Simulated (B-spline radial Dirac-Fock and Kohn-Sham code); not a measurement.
## f′ and f″ of Hs, 687.1 eV to 6.9303 keV

The computed values come from a B-spline atomic structure program: the dispersion relation over Dirac-Hartree-Slater subshell photoionisation cross sections, with the Kissel-Pratt high-energy constant (isolated atom, no bound-bound lines or fine structure). The forward scattering factor is f₀ + f′ + i f″.

Edges near this range: M2 8820.6 eV, M3 6679.2 eV, M4 5963.5 eV, M5 5579.5 eV, N1 2601.0 eV, N2 2382.2 eV, N3 1778.3 eV, N4 1432.5 eV, N5 1330.7 eV, N6 874.4 eV, N7 844.7 eV, O1 650.6 eV, O2 554.2 eV.

```tsv
hν (eV)	λ (Å)	f′ (e)	f″ (e)
687.1	18.04	-75.582	10.705
981.5	12.63	-98.251	60.209
1000	12.40	-88.642	63.183
1074	11.54	-67.776	58.743
1253.6	9.890	-52.815	49.767
1464	8.469	-45.685	51.049
1486.9	8.338	-43.799	50.697
1809	6.854	-32.626	44.688
2000	6.199	-27.123	40.116
2414	5.136	-22.082	32.582
2467	5.026	-21.618	31.747
2774	4.470	?	?
2984.4	4.154	-18.848	25.575
3211	3.861	-18.337	23.318
3418	3.627	-18.120	21.521
4000	3.100	-18.446	17.510
4510.9	2.749	-19.731	14.906
5414.7	2.290	-27.534	11.615
6000	2.066	-31.851	28.966
6403.9	1.936	-20.358	27.354
6930.3	1.789	-15.694	28.277
```

Q: What are f′ and f″ at 2774 eV?

A: f′ = -19.694 and f″ = 28.000 electrons. By the optical theorem f″ corresponds to a photoabsorption cross section 2 rₑ λ f″ = 705000 b.
